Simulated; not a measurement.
Reactions of C2H7FOSi, SMILES `CC[SiH](O)F`.

Program: an electronic-structure code. Geometries: PBE0-D4/def2-TZVP. ΔE: electronic, gas phase. CCSD(T)/CBS is the MP2 limit (def2-TZVPP, def2-QZVPP) plus CCSD(T) − MP2 in def2-TZVPP, frozen cores. This one scheme is used for every species. For As outer-core shells are correlated without core-valence functions, which leaves a few kJ/mol of doubt a bond. Scalar relativity is left out up to krypton. Each species was taken in one conformer, which may not be the lowest.

Problem. Order these by ΔE at CCSD(T)/CBS, lowest first. (Estimate.)
A. `CC[SiH](O)F` + SiH₄ → `O[SiH](F)C[SiH3]` + CH₄
B. `CC[SiH](O)F` + `C[SiH](N)O` → `C[Si@H](O)N[Si@@H](O)F` + `CC`
C. `CC[SiH](O)F` + `CNC` → `CCN(C)C` + `O[SiH2]F`
D. `CC[SiH](O)F` + `BO` → `BO[SiH](O)F` + `CC`
E. `CC[SiH](O)F` + H₂O → `O[SiH](O)F` + `CC`
F. `CC[SiH](O)F` + `S[SiH2]Cl` → `O[SiH](F)S[SiH2]Cl` + `CC`
G. `CC[SiH](O)F` + `NC(=O)[SiH2]Cl` → `CNC(=O)[SiH2]Cl` + `C[SiH](O)F`
H. `CC[SiH](O)F` + `[SiH3][AsH2]` → `CC[AsH][SiH3]` + `O[SiH2]F`

Solution. E (-28.6 kcal/mol), D (-26.3 kcal/mol), B (-22.3 kcal/mol), F (-17.5 kcal/mol), A (-14.9 kcal/mol), G (+1.4 kcal/mol), H (+7.9 kcal/mol), C (+12.3 kcal/mol).

Largest T1 diagnostic: 0.015, for `NC(=O)[SiH2]Cl`.

Wall times of runs on species here: PBE0-D4/def2-TZVP vibrational analysis (16 runs), 0.8 s to 3.4 min each. They ran on 2 to 4 threads of Arm Neoverse V1 or Arm Neoverse V2 (where recorded), plus one NVIDIA H100 GPU for one of the runs. Some shared hosts and GPUs; development build.
